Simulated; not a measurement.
The numbers below are computed, except where a source is named.
All-electron atom: At2+ in [Hg] 6p2 5f1 (not the ground configuration).

Code: a radial shooting solver on a logarithmic mesh with Libxc functionals. Model: scalar-relativistic Kohn-Sham, SCAN, spin-polarised, spherical densities, finite nucleus; open shells are filled with parallel spins first (spin-orbit coupling, left out, can overturn this in heavy ions); meta-GGA in the generalised Kohn-Sham scheme; Fermi nuclear charge, rms radius 5.5391 fm.

Energy parts (eV):
total: -622099.89
kinetic: 710268.73
electron-nucleus: -1556592.10
Hartree: 235433.72
exchange-correlation: -11210.25

Orbitals (lengths in bohr, moments of r in powers of bohr; r(max) is where P^2 peaks; r(90%) holds 90 % of the orbital's charge):
orbital,occ.,eigenvalue (eV),r(90%),<r^2>,r(max),<r>
1s up,1,-95990.31,0.0281,0.0003253,0.009300,0.01529
1s down,1,-95990.27,0.0281,0.0003253,0.009300,0.01529
2s up,1,-17452.77,0.100,0.004907,0.05428,0.06428
2s down,1,-17452.74,0.100,0.004907,0.05428,0.06428
2p up,3,-14847.30,0.0961,0.004236,0.04555,0.05882
2p down,3,-14847.26,0.0961,0.004236,0.04555,0.05882
3s up,1,-4289.257,0.243,0.03146,0.1531,0.1658
3s down,1,-4289.217,0.243,0.03146,0.1531,0.1658
3p up,3,-3546.310,0.252,0.03292,0.1540,0.1684
3p down,3,-3546.263,0.252,0.03291,0.1540,0.1684
3d up,5,-2820.362,0.237,0.02735,0.1258,0.1529
3d down,5,-2820.312,0.237,0.02735,0.1258,0.1529
4s up,1,-1034.346,0.519,0.1487,0.3434,0.3631
4s down,1,-1034.298,0.519,0.1487,0.3435,0.3631
4p up,3,-789.9812,0.561,0.1709,0.3633,0.3880
4p down,3,-789.9374,0.561,0.1709,0.3633,0.3880
4d up,5,-516.4729,0.603,0.1902,0.3683,0.4062
4d down,5,-516.4096,0.603,0.1902,0.3683,0.4062
4f up,7,-218.4456,0.657,0.2072,0.3280,0.4178
4f down,7,-218.3471,0.657,0.2071,0.3280,0.4177
5s down,1,-211.4042,1.12,0.6993,0.7364,0.7908
5s up,1,-211.3921,1.12,0.6977,0.7363,0.7899
5p down,3,-141.1179,1.28,0.8991,0.8207,0.8944
5p up,3,-141.0564,1.28,0.9001,0.8200,0.8946
5d up,5,-62.1516,1.66,1.435,0.9605,1.119
5d down,5,-61.7724,1.64,1.411,0.9599,1.110
6s up,1,-40.4106,2.69,3.944,1.685,1.878
6s down,1,-38.6215,2.65,3.849,1.677,1.857
6p up,2,-25.8590,3.34,6.022,2.060,2.318
5f up,1,-7.1362,5.96,15.97,2.647,3.602

The highest occupied level is 5f up at -7.136 eV. The electron density at the nucleus is 3.805e+06 e/bohr^3 (large components only). Summed over all electrons, <r^2> = 63.52 bohr^2, which gives a Langevin (diamagnetic) susceptibility term of -50.3 x 10^-6 cm^3/mol. The spin density at the nucleus is -9.03 e/bohr^3 (1s -0.60, 2s 0.25, 3s 1.15, 4s 2.10, 5s 9.14, 6s -21.07).

Empty levels of this run are not shown, since the potential may be unsettled where no density lies.

Timing: the calculation behind this took 0.3 s of wall time on one thread (processor not recorded).
